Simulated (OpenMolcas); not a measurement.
**Pa3+ in SrO**

Pa3+ with its 6 nearest oxide ions at 2.476 Å, on the Sr site of SrO (a = 5.1602 Å, distance in the model lattice 2.580 Å). The rest of the host is ab initio model potentials to 7.6 Å, with orthogonalisation functions on the cations behind the ligands, and point charges beyond; the distance is set by hand and nothing relaxes, and no local charge compensation is placed. Ligand basis ANO-RCC-VDZP.
```
Pa    0.0000    0.0000    0.0000
O     2.4760    0.0000    0.0000
O     0.0000    2.4760    0.0000
O    -2.4760    0.0000    0.0000
O     0.0000   -2.4760    0.0000
O     0.0000    0.0000    2.4760
O     0.0000    0.0000   -2.4760
```

```yaml
Program: OpenMolcas 26.06
Method: CASSCF
Basis: ANO-RCC-VDZP [8s7p5d3f1g]
Scalar_Hamiltonian: DKH2, point nucleus
Active_space: 2 electrons in 7 orbitals (5f)
State_averaging: 2S+1 = 3 even, 21 roots; 2S+1 = 1 even, 28 roots kept (CI in the orbitals of an earlier block)
Spin-orbit_coupling: state interaction with AMFI integrals over the reference wave functions
```

The lowest spin-free states (labels of O, the rotations of Oh), above the lowest:

```
State  Degeneracy  E (cm-1)  Free-ion L (%)
  3T1           3       0.0          H (94)
  3T2           3      1865          H (96)
  3T1           3      2126          H (61)
  1A1           1      3673          G (83)
   3E           2      4096         H (100)
  1T1           3      5251          G (89)
   1E           2      5861          G (95)
  3T2           3      7246          F (96)
  3T1           3      7418          F (53)
  1T2           3      8157          G (94)
  3A2           1      8671         F (100)
  1T2           3     13944          D (92)
   1E           2     17538          D (72)
  1T2           3     17807          I (96)
  1T1           3     17920          I (89)
  1A1           1     18016          I (84)
  1A2           1     20266         I (100)
  3T1           3     20968          P (95)
  1T2           3     22246          I (90)
   1E           2     23869          I (69)
```

The lowest levels with spin-orbit coupling:

| E (cm-1) | Degeneracy | Label | 2S+1 | J | |mJ| (%) |
| --- | --- | --- | --- | --- | --- |
| 0.0 | 1 | A1 | 3 | 4.05 | 0 (58) |
| 1208 | 3 | T1 | 3 | 4.10 | 1 (56) |
| 1624 | 2 | E | 3 | 3.89 | 2 (50) |
| 3444 | 3 | T2 | 3 | 3.76 | 3 (47) |
| 5039 | 3 | T2 | 3 | 4.67 | 1 (33) |
| 5578 | 3 | T1 | 3 | 4.94 | 1 (32) |
| 5835 | 2 | E | 3 | 4.01 | 2 (50) |
| 6857 | 3 | T1 | 3 | 4.49 | 3 (43) |
| 7459 | 1 | A1 | 3 (53 %) | 4.50 | 0 (50) |
| 8357 | 3 | T2 | 3 | 3.54 | 1 (44) |
| 8778 | 2 | E | 3 | 5.32 | 0 (38) |
| 8998 | 3 | T2 | 3 | 5.17 | 1 (46) |
| 9184 | 2 | E | 3 (73 %) | 4.15 | 2 (44) |
| 9362 | 1 | A2 | 3 | 5.11 | 2 (80) |
| 9367 | 3 | T1 | 3 (77 %) | 4.78 | 1 (33) |
| 10593 | 3 | T2 | 3 (87 %) | 4.73 | 1 (37) |
| 10977 | 2 | E | 3 (60 %) | 4.37 | 2 (46) |
| 11089 | 3 | T1 | 3 (73 %) | 3.79 | 1 (33) |
| 11752 | 1 | A1 | 3 (59 %) | 4.92 | 4 (59) |
| 12000 | 1 | A2 | 3 | 4.24 | 2 (89) |

Powder χT (cm3 K/mol): 0.00294 at 2 K, 0.0147 at 10 K, 0.0736 at 50 K, 0.147 at 100 K, 0.294 at 200 K, 0.442 at 300 K. The effective moment at 300 K is 2.828 √(χT) = 1.88 μB.

Hund's rules give f2 the level 3H4 with g = 0.800, so an isolated free-ion multiplet has χT = g² J(J+1) / 8 = 1.600 cm3 K/mol. The computed 0.442 at 300 K differs by -72 %, through the field's splitting, the mixing of terms and any other multiplet in reach.

Metal share of the active 5f orbitals (Löwdin): 95, 95, 95, 99, 99, 99, 100 %; Mulliken charge of the metal 2.12.

Without dynamic correlation the ligand-field splitting of an f shell can come out too small, at times by half. No measured value stands beside these numbers; the geometry was set by hand and not optimised.

The RASSCF and RASSI steps took 36 s on 1 thread of Arm Neoverse V1, with other jobs on the host; the integral step is not counted.
